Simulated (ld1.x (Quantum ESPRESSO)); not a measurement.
# PBEsol ultrasoft dataset for Li (Z = 3), non-relativistic all-electron reference.

The input file (ld1.x (Quantum ESPRESSO) 7.5):

```
&input
   title='Li', zed=3., rel=0, dft='PBESOL', iswitch=3,
   config='[He] 2s0.75 2p0 3d-2',
   nld=3, rlderiv=5.10, eminld=-6.0, emaxld=5.0, deld=0.02
 /
 &inputp
   pseudotype=3, tm=.true., lloc=-1, rcloc=4.70,
   nlcc=.false.,
   which_augfun='PSQ', rmatch_augfun=0.90,
   file_pseudopw='Li.UPF', file_wfcaegen='ae.wfc', file_wfcncgen='nc.wfc', file_beta='beta', file_chi='chi', file_wfcusgen='us.wfc'
 /
5
1S  1  0   2.00   0.00  1.10  1.30  0.0
2S  2  0   0.75   0.00  1.10  1.30  0.0
2P  2  1   0.00   0.00  3.25  4.40  0.0
2P  2  1   0.00   0.90  3.25  4.40  0.0
3D  3  2  -2.00   0.25  4.10  4.70  0.0
 &test
   configts(1)='1s2 2s0.75 2p0'
 /
```

Command:

```bash
ld1.x < Li.in > Li.out
```

The program printed (shortened: banner, matrices, multipoles, cross overlaps and the repeated all-electron block are left out):

```
Program LD1 v.7.5

     !!!!!!!!!!!!!!!!!!! WARNING !!!!!!!!!!!!!!!!!!!!!!!
     Message from routine ld1_readin:
     US requires at least two energies per channel 3D
     !!!!!!!!!!!!!!!!!!!!!!!!!!!!!!!!!!!!!!!!!!!!!!!!!!!
     --------------------------- All-electron run ----------------------------

     Li

     atomic number is  3.00
     dft =PBESOL   lsd =0 sic =0 latt =0  beta=0.20 tr2=1.0E-14
     Exchange-correlation= PBESOL
                           (   1   4  10   8   0   0   0)
     mesh =1017 r(mesh) =  99.62247 a.u. xmin = -7.00 dx = 0.01250
     1 Ry =  13.60569312 eV

     n l     nl                  e(Ry)          e(Ha)          e(eV)
     1 0     1S 1( 2.00)        -3.9103        -1.9552       -53.2025
     2 0     2S 1( 0.75)        -0.2956        -0.1478        -4.0212
     2 1     2P 1( 0.00)        -0.1566        -0.0783        -2.1309

     final scf error:  6.7E-15 reached in  23 iterations

     Etot =     -14.711339 Ry,      -7.355669 Ha,    -200.157963 eV

     Ekin =      14.597016 Ry,       7.298508 Ha,     198.602514 eV
     Encl =     -33.595470 Ry,     -16.797735 Ha,    -457.089650 eV
     Eh   =       7.653389 Ry,       3.826694 Ha,     104.129662 eV
     Exc  =      -3.366274 Ry,      -1.683137 Ha,     -45.800489 eV

     normalization and overlap integrals

     s(1S/1S) =  1.000000  <r> =   0.5836  <r2> =    0.4678  r(max) =   0.3638
     s(2S/2S) =  1.000000  <r> =   3.7477  <r2> =   16.5955  r(max) =   3.0845
     s(2P/2P) =  1.000000  <r> =   4.5087  <r2> =   24.7699  r(max) =   3.5837

     ------------------------ End of All-electron run ------------------------

     --------------------- Generating US pseudopotential ---------------------

      Generating local potential from pseudized AE potential:
      Matching radius rcloc =   4.7000

      Local pseudo, rcloc= 4.718 Estimated cut-off energy=     2.84 Ry
      Wfc-us  1S rcutus= 1.286  Estimated cut-off energy=    31.47 Ry
      Wfc-us  2S rcutus= 1.286  Estimated cut-off energy=    68.60 Ry
      Wfc-us  2P rcutus= 4.377  Estimated cut-off energy=     4.01 Ry
      Wfc-us  2P rcutus= 4.377  Estimated cut-off energy=     3.91 Ry
      Wfc-us  3D rcutus= 4.718  Estimated cut-off energy=     5.04 Ry

     Q pseudized with Bessel functions
     Expected ecutrho=     421.5297 due to l1=  2   l2=  2

     ------------------- End of pseudopotential generation -------------------

     Computing logarithmic derivative in   5.11745
     Computing logarithmic derivative in   5.11745
     Computing the partial wave expansion
     R is outside the sphere for l=    0 j= 0.00
     R is outside the sphere for l=    0 j= 0.00
     R is outside the sphere for l=    1 j= 0.00
     R is outside the sphere for l=    1 j= 0.00
     R is outside the sphere for l=    2 j= 0.00

     ---------------------- Testing the pseudopotential ----------------------

     Li

     atomic number is  3.00   valence charge is  3.00
     dft =PBESOL   lsd =0 sic =0 latt =0  beta=0.20 tr2=1.0E-14
     mesh =1017 r(mesh) =  99.62247 xmin = -7.00 dx = 0.01250

     n l     nl             e AE (Ry)        e PS (Ry)    De AE-PS (Ry)
     1 0     1S   1( 2.00)       -3.91031       -3.91031        0.00000
     2 0     2S   1( 0.75)       -0.29555       -0.29555        0.00000
     2 1     2P   1( 0.00)       -0.15662       -0.15662        0.00000

     eps = 3.9E-17  iter =  1

     Etot =     -14.711339 Ry,      -7.355669 Ha,    -200.157963 eV
     Etotps =   -14.405914 Ry,      -7.202957 Ha,    -196.002448 eV

     Ekin =       4.298422 Ry,       2.149211 Ha,      58.483016 eV
     Encl =      -3.410923 Ry,      -1.705461 Ha,     -46.407968 eV
     Ehrt =       7.297378 Ry,       3.648689 Ha,      99.285891 eV
     Ecxc =      -3.182328 Ry,      -1.591164 Ha,     -43.297776 eV
     Epseu=     -19.408464 Ry,      -9.704232 Ha,    -264.065611 eV

     ---------------------- End of pseudopotential test ----------------------
```

Generation and configuration tests took about 1.8 s on one core of a shared server CPU.

Transferability test of the new file with ld1.x, input:

```
&input
   title='Li', zed=3., rel=0, dft='PBESOL', iswitch=2,
   config='[He] 2s0.75 2p0 3d-2'
 /
 &test
   file_pseudo='Li.UPF', nconf=6,
   configts(1)='1s2 2s0.75 2p0',
   configts(2)='1s2 2s1 2p0',
   configts(3)='1s2 2s0 2p0',
   configts(4)='1s2 2s0.5 2p0',
   configts(5)='1s1 2s1 2p0',
   configts(6)='1s2 2s0 2p1'
 /
```

```bash
ld1.x < Li.test.in > Li.test.out
```

Pseudopotential blocks of its output, shortened (energy terms left out):

```
     ---------------------- Testing the pseudopotential ----------------------

     n l     nl             e AE (Ry)        e PS (Ry)    De AE-PS (Ry)
     1 0     1S   1( 2.00)       -3.91031       -3.91031       -0.00000
     2 0     2S   1( 0.75)       -0.29555       -0.29555       -0.00000
     2 1     2P   1( 0.00)       -0.15662       -0.15662       -0.00000

     eps = 8.6E-18  iter =  1

     Etot =     -14.711339 Ry,      -7.355670 Ha,    -200.157965 eV
     Etotps =   -14.405914 Ry,      -7.202957 Ha,    -196.002448 eV

     ---------------------- End of pseudopotential test ----------------------
```

The test run then stopped with an error in chargeps: “negative rho”.
